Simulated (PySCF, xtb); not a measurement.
Al2(mu-F)2(OH)4 (Al₂F₂H₄O₄), SMILES [OH][Al]([OH])[F].[OH][Al]([OH])[F] (of the two monomers; the molecule is their bridged dimer), neutral, multiplicity 1.

GFN2-xTB run with xtb 6.7.1 at its own geometry gives an orbital gap of 8.04 eV and a dipole moment of 0.15 D.

Geometry: PBE0-D3(BJ)/def2-SVP. The isomer is the one that the SMILES or the coordinates give; other isomers of the formula were not compared. The values are those of a single conformer.

Q: What does M06-2X/def2-TZVP in PySCF give? (An estimate is asked for; the answer gives what the named calculation found.)

A: gap 11.07 eV (levels -10.87 and 0.20 eV), dipole 0.00 D.
